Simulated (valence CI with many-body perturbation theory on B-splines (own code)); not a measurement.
Questions on Ra XVIII

Calculated by configuration interaction combined with many-body perturbation theory (CI+MBPT): three valence electrons over a frozen Dirac-Fock core [Xe] 4f14, a basis of 7 s, 7 p, 8 d, 6 f, 4 g, 1 h functions for each j, with the one-electron correlation potential Σ1, the two-electron term Σ2, the three-electron term Σ3, Breit, model QED; selected CI, second order for the rest, scaled by the run's own slope (own B-spline code, finite nucleus).

No measured levels were compared; by estimate terms of the open shell hold to 2 to 4 % of their energy, and close levels can change places. The list stops below the first excitations out of the core. Only levels of the ground parity were solved; by the run's estimate the other parity begins above the list, which can be wrong where configurations are misplaced.

Levels are named by their leading jj configuration (3d3/2^4 stands for four electrons in 3d with j = 3/2), which in mixed levels can hold well under half, so a name can repeat and another be missing.

Rates and lifetimes use the calculated energies. Strong lines usually hold to 10 to 20 %, long lifetimes can be off by a factor of two.

Question: What is the ground level?

Answer: (5d3/2^3) J=3/2, composition 55 % 5d3 4F + 33 % 5d3 2D + 8 % 5d3 2P, g = 0.659.

Question: How well does LS coupling describe the low levels?

Answer: Among the lowest 19 levels the leading LS term, summed over configurations, holds 59 % on average. For single configurations the figures are 59 % in LS and 93 % in jj coupling. Terms mix most in the J = 3/2 level at 55886 cm⁻¹, where the leading one holds 41 %.

Question: Name the longest-lived excited levels whose lifetime is computed, and their main decay.

Answer: (5d3/2^2 5d5/2) J=9/2 at 62819 cm⁻¹ lives 9.87 s, mostly by M1 to (5d3/2^2 5d5/2) J=7/2.

Question: What is the ionisation energy?

Answer: 383.05 eV; NIST lists 382 ± 3 eV (theoretical).

The calculation behind this needed 56 s (wall time) on one thread of Arm Neoverse V2. The host was shared with other jobs.
